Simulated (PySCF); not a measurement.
Structure problem from calculated spectra and properties.

Formula: C6H10FPS.

| Property | Result |
| --- | --- |
| Dipole | 4.82 D [B3LYP/def2-SVPD] |
| Valence photoelectron | vertical ionisation energy: 8.30 eV [ΔSCF B3LYP/def2-SVPD] |
| Polarisability | 117.0 au [B3LYP/def2-SVPD] |
| NMR, other nuclei | isotropic shieldings of nuclei other than C and H, by class: 306 (1 F), 308 (1 P), 771 (1 S) ppm [GIAO HF/pcSseg-1] |
| Rotational structure | rotational constants A, B, C: 1.605, 0.887, 0.726 GHz [PBE0-D3(BJ)/def2-SVP] |
| 13C NMR | chemical shifts (computed TMS as zero) by class: 180.4 (1 C), 104.4 (1 C), 30.2 (1 C), 26.9 (1 C), 26.8 (1 C), 8.4 (1 C) ppm [GIAO HF/pcSseg-1] |
| UV, first state | lowest singlet excitation: 4.47 eV (277 nm, f = 0.007) [TDDFT B3LYP/def2-SVPD] |
| 1H NMR | chemical shifts (computed TMS as zero) by class: 5.16 (1 H), 2.42 (1 H), 2.17 (1 H), 1.93 (1 H), 1.77 (1 H), 1.63 (1 H), 1.51 (1 H), 0.91 (3 H) ppm [GIAO HF/pcSseg-1] |
| Triplet | lowest triplet excitation (Tamm–Dancoff): 4.13 eV [TDA B3LYP/def2-SVPD] |

Gas-phase values; electronic properties from PySCF, density fitting. Levels stand in brackets. NMR shifts are as computed; neighbouring signals can stand in another order in a measured spectrum. One conformer (not necessarily the lowest) at the PBE0-D3(BJ)/def2-SVP geometry, without solvent, vibrations or thermal averaging. Each NMR value is the plain mean over a class of atoms that symmetry, rotation or inversion makes alike.

Problem. What is the compound? Reason from the data.

Solution. Numbering: `[CH3:1][CH2:2][P@@:3]1(=[S:4])[CH:5]=[C:6]([F:7])[CH2:8][CH2:9]1`. 6 carbons fall into 6 classes; from least to most shielded: vinylic C–F carbon [C6] (180.4 ppm), alkene CH carbon [C5] (104.4 ppm), chain sp3 carbon bound to phosphorus [C2] (30.2 ppm), ring sp3 carbon bound to phosphorus [C9] (26.9 ppm), allylic carbon [C8] (26.8 ppm), methyl carbon [C1] (8.4 ppm). Hydrogen classes from least to most shielded: 1 H on an alkene CH carbon, C5 (5.16 ppm), 1 H on an allylic carbon, C8 (2.42 ppm), 1 H on an allylic carbon, C8 (2.17 ppm), 1 H on an sp3 carbon bound to phosphorus, C9 (1.93 ppm), 1 H on an sp3 carbon bound to phosphorus, C9 (1.77 ppm), 1 H on an sp3 carbon bound to phosphorus, C2 (1.63 ppm), 1 H on an sp3 carbon bound to phosphorus, C2 (1.51 ppm), 3 H on a methyl carbon, C1 (0.91 ppm, a mean of values up to 0.7 ppm apart in this geometry). The other shieldings belong to: 306 ppm, vinyl fluorine [F7]; 308 ppm, phosphorus bonded to 3 C and S [P3]; 771 ppm, sulfur bonded to P [S4]. S1 is mainly HOMO→LUMO (weight 0.97); the largest Löwdin shares of the orbital it empties are 0.75 on the sulfur bonded to P, 0.13 on the phosphorus bonded to 3 C and S and 0.04 on an sp3 carbon bound to phosphorus, of the orbital it fills 0.31 on the vinylic C–F carbon, 0.24 on the alkene CH carbon, 0.08 on the vinyl fluorine and 0.06 on the phosphorus bonded to 3 C and S. The optimised geometry has point group C1 and is an asymmetric top. Structure: `C([P@]1(C=C(F)CC1)=S)C`. Computed isomers that give other values at the same levels: `CC1=C(F)C[P@](C)(=S)C1` (rotational constant A: 2.143 GHz; this holds for the one conformer computed). The assignments are read from this structure; whether some other isomer fits the data as well wasn't checked. The mirror image fits equally.

Wall times with 19 atoms in the input: HF/pcSseg-1 NMR shielding, 22 s; PBE0-D3(BJ)/def2-SVP geometry optimisation (2 runs), 1.7 to 2.9 min each; TDDFT B3LYP/def2-SVPD, 4.1 min. They ran on one thread of Arm Neoverse V1 or Arm Neoverse V2. Each time covers all that its run computed. The hosts were shared with other jobs, which can slow a run.
